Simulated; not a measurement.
Consider the redistribution: `F[Si]O[SiH3]` + `C[N](C)[Sc]([F])[O][SiH3]` → `CN(C)[Si]F` + `[F][Sc]([O][SiH3])[O][SiH3]`.

Computed with an electronic-structure code on PBE0-D4/def2-TZVP structures; ΔE is electronic, products minus reactants. CCSD(T)/CBS adds triple-zeta CCSD(T) − MP2 to the extrapolated MP2 energy (def2 sets, frozen cores). For Sc outer-core shells are correlated without core-valence functions, which leaves a few kJ/mol of doubt a bond. Scalar relativity is left out up to krypton. One conformer a species, not always the lowest.

```json
{"level": "MP2/def2-QZVPP", "ΔE (kJ/mol)": "-53.8"}
{"level": "SCS-MP2/def2-QZVPP", "ΔE (kJ/mol)": "-54.1"}
```

Problem. What does CCSD(T)/CBS give? (Best estimate.)

Solution. The program gave: -52.1 kJ/mol. The listed levels differ from it by -1.7, -2.0 kJ/mol.

Largest T1 diagnostic among the species: 0.015.

From BLYP to BHLYP (50 % exact exchange), in def2-TZVPP and without D4, ΔE moves by −7.3 kJ/mol. Leaving LDA and LC-ωPBE aside and taking each functional with its dispersion term where it has one, the values, not all of them listed here, spread over 11.4 kJ/mol, from PBE-QIDH to BLYP-D4. At CCSD(T), def2-SVP lies −15.0 kJ/mol from the extrapolated value and def2-TZVPP +0.7 kJ/mol.

CCSD(T)/CBS has its own doubt, a few kJ/mol and more with outer-core shells, so smaller differences from it don't rank the levels.

Wall-clock times of runs on species here (7 to 16 atoms): CCSD(T)/def2-SVP single point (4 runs), 2.2 to 2.8 s each on 2 to 4 threads, plus one NVIDIA H100 GPU for 2 of the runs; PBE0-D4/def2-TZVP vibrational analysis (4 runs), 71 s to 3.4 min each on 2 to 4 threads, plus one NVIDIA H100 GPU for 2 of the runs. They ran on AMD EPYC 7R13 or AMD EPYC 9R45 (where recorded). Some hosts and some GPUs were shared, and the program was a development build.
